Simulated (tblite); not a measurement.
Species: C5H9GeSi (doublet state).
SMILES with atom numbers: `[CH:1]#[C:2]/[CH:3]=[CH:4]\[GeH2:5][CH2:6][SiH2:7]` (hydrogens: H8 on C1; H9 on C3; H10 on C4; H11, H12 on Ge5; H13, H14 on C6; H15, H16 on Si7)
Bond orders are those of one Lewis drawing.

Computed with GFN2-xTB (tblite), gas phase: L-BFGS steps from a force-field or distance-geometry start until the largest atomic force falls under 0.01 eV/Å.

Step 77: E = -510.4401 eV
```
atom  x, y, z in Å  |  force x, y, z in eV/Å
C1     -2.7214    1.7885    1.5052    0.020  -0.001   0.011
C2     -2.5122    0.7621    0.9158   -0.027   0.016  -0.023
C3     -2.3071   -0.4488    0.2258   -0.001   0.004   0.002
C4     -1.1927   -0.7223   -0.4560    0.027  -0.020   0.027
Ge5     0.3140    0.4945   -0.6808    0.010   0.068   0.056
C6      1.8404    0.1716    0.5348    0.010   0.000   0.004
Si7     2.9494   -1.2323   -0.0912    0.012  -0.026   0.013
H8     -2.8829    2.6885    2.0196   -0.013  -0.005   0.011
H9     -3.1328   -1.1536    0.2827    0.041  -0.016   0.021
H10    -1.1205   -1.6868   -0.9428   -0.005  -0.019  -0.020
H11     0.7847    0.3422   -2.1036    0.010   0.020  -0.045
H12    -0.1656    1.9136   -0.5205   -0.019   0.002  -0.040
H13     2.4069    1.1003    0.6006    0.016  -0.031   0.030
H14     1.4887   -0.0598    1.5419   -0.041   0.026  -0.038
H15     2.1912   -2.4415   -0.4105   -0.005  -0.026   0.018
H16     4.0521   -1.5071    0.8351   -0.034   0.008  -0.027
```

Step 78: E = -510.4409 eV
```
atom  x, y, z in Å  |  force x, y, z in eV/Å
C1     -2.7223    1.7866    1.5090    0.010   0.000   0.008
C2     -2.5143    0.7630    0.9146   -0.019   0.012  -0.017
C3     -2.3059   -0.4478    0.2256    0.003   0.004  -0.002
C4     -1.1926   -0.7192   -0.4589    0.049  -0.032   0.038
Ge5     0.3161    0.4960   -0.6837    0.001   0.070   0.048
C6      1.8413    0.1731    0.5334    0.014  -0.003  -0.004
Si7     2.9488   -1.2324   -0.0916   -0.033  -0.062   0.006
H8     -2.8894    2.6846    2.0253   -0.007  -0.002   0.011
H9     -3.1281   -1.1561    0.2858    0.033  -0.014   0.019
H10    -1.1178   -1.6860   -0.9407   -0.009  -0.014  -0.025
H11     0.7903    0.3415   -2.1056    0.004   0.023  -0.038
H12    -0.1665    1.9141   -0.5247   -0.013   0.006  -0.041
H13     2.4137    1.0978    0.5969    0.007  -0.003   0.029
H14     1.4882   -0.0529    1.5409   -0.037   0.013  -0.033
H15     2.1856   -2.4410   -0.4088    0.010  -0.006   0.017
H16     4.0452   -1.5122    0.8386   -0.010   0.007  -0.014
```

**Question.** Estimate the geometry and energy of step 79. (The exact step hangs on the optimiser's Hessian estimate; all steps are aligned on step 78, rigid shifts and turns removed.)

**Answer.** E = -510.4418 eV, largest force 0.130 eV/Å
```
atom  x, y, z in Å  |  force x, y, z in eV/Å
C1     -2.7224    1.7819    1.5144    0.002  -0.006  -0.001
C2     -2.5150    0.7618    0.9138   -0.010   0.011  -0.009
C3     -2.3025   -0.4483    0.2248    0.018  -0.001  -0.006
C4     -1.1896   -0.7177   -0.4614    0.060  -0.033   0.044
Ge5     0.3189    0.4997   -0.6861   -0.005   0.044   0.012
C6      1.8440    0.1787    0.5310    0.028  -0.001   0.009
Si7     2.9451   -1.2354   -0.0888   -0.089  -0.095   0.008
H8     -2.8955    2.6773    2.0332   -0.003   0.001   0.012
H9     -3.1207   -1.1606    0.2888    0.024  -0.014   0.014
H10    -1.1125   -1.6863   -0.9404   -0.010   0.001  -0.021
H11     0.7960    0.3438   -2.1091   -0.007   0.026  -0.013
H12    -0.1693    1.9153   -0.5314   -0.012   0.023  -0.036
H13     2.4236    1.0999    0.5870   -0.009  -0.001   0.027
H14     1.4903   -0.0359    1.5414   -0.023   0.005  -0.054
H15     2.1699   -2.4388   -0.4098    0.039   0.032   0.026
H16     4.0319   -1.5262    0.8488   -0.003   0.007  -0.012
```

The energy changes by -0.0009 eV. The first-order estimate −F·Δx gives -0.0012 eV and the mean of the old and new forces, exact on a quadratic surface, -0.0008 eV. The step makes an angle of 81° with the force vector and moves no atom by more than 0.022 Å.

What follows is the cost of the whole relaxation. Time: 3.9 s. Hardware: one thread, Intel Xeon at 2.50 GHz (x86_64) (shared host).
